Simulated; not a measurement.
Reactions of BFH3NO, SMILES `NB(O)F`.

Program: an electronic-structure code. Geometries: PBE0-D4/def2-TZVP. ΔE: electronic, gas phase. CCSD(T)/CBS is the MP2 limit (def2-TZVPP, def2-QZVPP) plus CCSD(T) − MP2 in def2-TZVPP, frozen cores. This one scheme is used for every species. Functionals use def2-TZVPP. No spin–orbit coupling; open shells (•) take unrestricted orbitals. def2 core potentials past Kr. For Ge, In, Se outer-core shells are correlated without core-valence functions, which leaves a few kJ/mol of doubt a bond. Scalar relativity is left out up to krypton. One conformer a species, not always the lowest.

```
                                        reaction  r2SCAN-D4 (kJ/mol)  CCSD(T)/CBS(def2) (kJ/mol)
                 `NB(O)F` + H₂O → `OB(O)F` + NH₃                 -33                         -29
                     `NB(O)F` + H₂ → `NBO` + H–F                 118                         105
              `NB(O)F` + CH₃OH → `COB(N)O` + H–F                  19                          12
 `NB(O)F` + `COB(Cl)Cl` → `COB(N)F` + `OB(Cl)Cl`                  -4                          -2
     `NB(O)F` + `[InH3]` → `O[B](F)[InH2]` + NH₃                 116                         108
`NB(O)F` + `[OH][GeH3]` → `NB(F)[O][GeH3]` + H₂O                 -15                         -20
            `NB(O)F` + H₂Se → `NB(O)[SeH]` + H–F                  94                          83
                     `NB(O)F` + H₂ → `NBF` + H₂O                  96                          86
                   `NB(O)F` → `N[B]F`• + `[OH]`•                 603                         633
            `NB(O)F` + H₂Se → `NB(F)[SeH]` + H₂O                  63                          58
```

Largest T1 diagnostic: 0.014, for `O[B](F)[InH2]`.

Wall-clock times of runs on species here (2 to 11 atoms): PBE0-D4/def2-TZVPP single point (22 runs), 0.05 to 4.5 s each; PBE0-D4/def2-TZVP vibrational analysis (20 runs), 0.15 s to 2.5 min each. They ran on 2 to 4 threads of various AMD EPYC, Arm Neoverse and Intel Xeon processors (where recorded). Some hosts were shared, and the program was a development build.
